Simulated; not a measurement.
Values are calculated unless marked as measured or tabulated.
Species: Os4+. Configuration: [Xe] 4f14 5d4 (the NIST ground configuration).

Code: a radial shooting solver on a logarithmic mesh with Libxc functionals. Model: Dirac Kohn-Sham, PBE, spin-unpolarised, spherical densities, point nucleus; open shells fill j = l - 1/2 first.

Energy parts (hartree):
total: -17278.3386
kinetic: 19620.4762
electron-nucleus: -43181.8614
Hartree: 6622.5345
exchange-correlation: -339.4879

Orbitals (lengths in bohr, moments of r in powers of bohr):
| orbital | occ. | eigenvalue (hartree) | <1/r> | <r^2> |
|---|---|---|---|---|
| 1s1/2 | 2 | -2712.677 | 90.52 | 0.0004332 |
| 2s1/2 | 2 | -473.4682 | 22.11 | 0.006582 |
| 2p1/2 | 2 | -453.3080 | 22.06 | 0.004684 |
| 2p3/2 | 4 | -397.0290 | 18.31 | 0.005880 |
| 3s1/2 | 2 | -111.4557 | 8.116 | 0.04288 |
| 3p1/2 | 2 | -102.4542 | 8.027 | 0.03926 |
| 3p3/2 | 4 | -90.18058 | 7.055 | 0.04577 |
| 3d3/2 | 4 | -75.13432 | 6.951 | 0.03533 |
| 3d5/2 | 6 | -72.47619 | 6.725 | 0.03711 |
| 4s1/2 | 2 | -24.83746 | 3.419 | 0.2105 |
| 4p1/2 | 2 | -21.06225 | 3.308 | 0.2162 |
| 4p3/2 | 4 | -18.17937 | 2.970 | 0.2505 |
| 4d3/2 | 4 | -11.99323 | 2.760 | 0.2696 |
| 4d5/2 | 6 | -11.45929 | 2.680 | 0.2822 |
| 4f5/2 | 6 | -3.62988 | 2.260 | 0.3739 |
| 4f7/2 | 8 | -3.52657 | 2.228 | 0.3851 |
| 5s1/2 | 2 | -5.00769 | 1.356 | 1.123 |
| 5p1/2 | 2 | -3.83412 | 1.233 | 1.332 |
| 5p3/2 | 4 | -3.37130 | 1.117 | 1.564 |
| 5d3/2 | 4 | -1.78707 | 0.8486 | 2.651 |
| 5d5/2 | 0 | -1.73576 | 0.8252 | 2.785 |

The highest occupied level is 5d3/2 at -48.629 eV. Summed over all electrons, <r^2> = 32.48 bohr^2, which gives a Langevin (diamagnetic) susceptibility term of -25.7 x 10^-6 cm^3/mol.

Timing: the calculation behind this took 0.22 s of wall time on one thread (processor not recorded).
